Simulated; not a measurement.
At XXXVI, configuration [Kr] 4d10 4f4. All-electron calculation, scalar-relativistic Kohn-Sham, PBE, spin-polarised, spherical densities, finite nucleus; open shells are filled with parallel spins first (spin-orbit coupling, left out, can overturn this in heavy ions); Fermi nuclear charge, rms radius 5.5391 fm. Program: a radial shooting solver on a logarithmic mesh with Libxc functionals.

Unscreened Slater integrals over Kohn-Sham orbitals (cm^-1). They are taken over the spin-up orbitals.

\begin{tabular}{lr}
integral & value \\ \hline
F0(4f,4f) & 567660 \\
F2(4f,4f) & 301810 \\
F4(4f,4f) & 197250 \\
F6(4f,4f) & 144420 \\
F0(4f,4d) & 544690 \\
F2(4f,4d) & 272560 \\
F4(4f,4d) & 177320 \\
G1(4f,4d) & 284840 \\
G3(4f,4d) & 195050 \\
G5(4f,4d) & 142880 \\
F0(4f,4p) & 547980 \\
F2(4f,4p) & 278020 \\
G2(4f,4p) & 224640 \\
G4(4f,4p) & 163880 \\
F0(4f,4s) & 563280 \\
G3(4f,4s) & 201840 \\
F0(4d,4d) & 532880 \\
F2(4d,4d) & 272140 \\
F4(4d,4d) & 184900 \\
F0(4d,4p) & 535290 \\
F2(4d,4p) & 275040 \\
G1(4d,4p) & 343960 \\
G3(4d,4p) & 219510 \\
F0(4d,4s) & 548190 \\
G2(4d,4s) & 274230 \\
F0(4p,4p) & 539010 \\
F2(4p,4p) & 281400 \\
F0(4p,4s) & 551890 \\
G1(4p,4s) & 372060 \\
F0(4s,4s) & 566260 \\
\end{tabular}

Derived for the open shells (J is the average intra-shell exchange parameter used in DFT+U). 4f: F4/F2 = 0.654, F6/F2 = 0.479, J = (286 F2 + 195 F4 + 250 F6)/6435 = 25000 cm^-1.

Timing: the run behind this needed 0.26 s on one thread (processor not recorded).
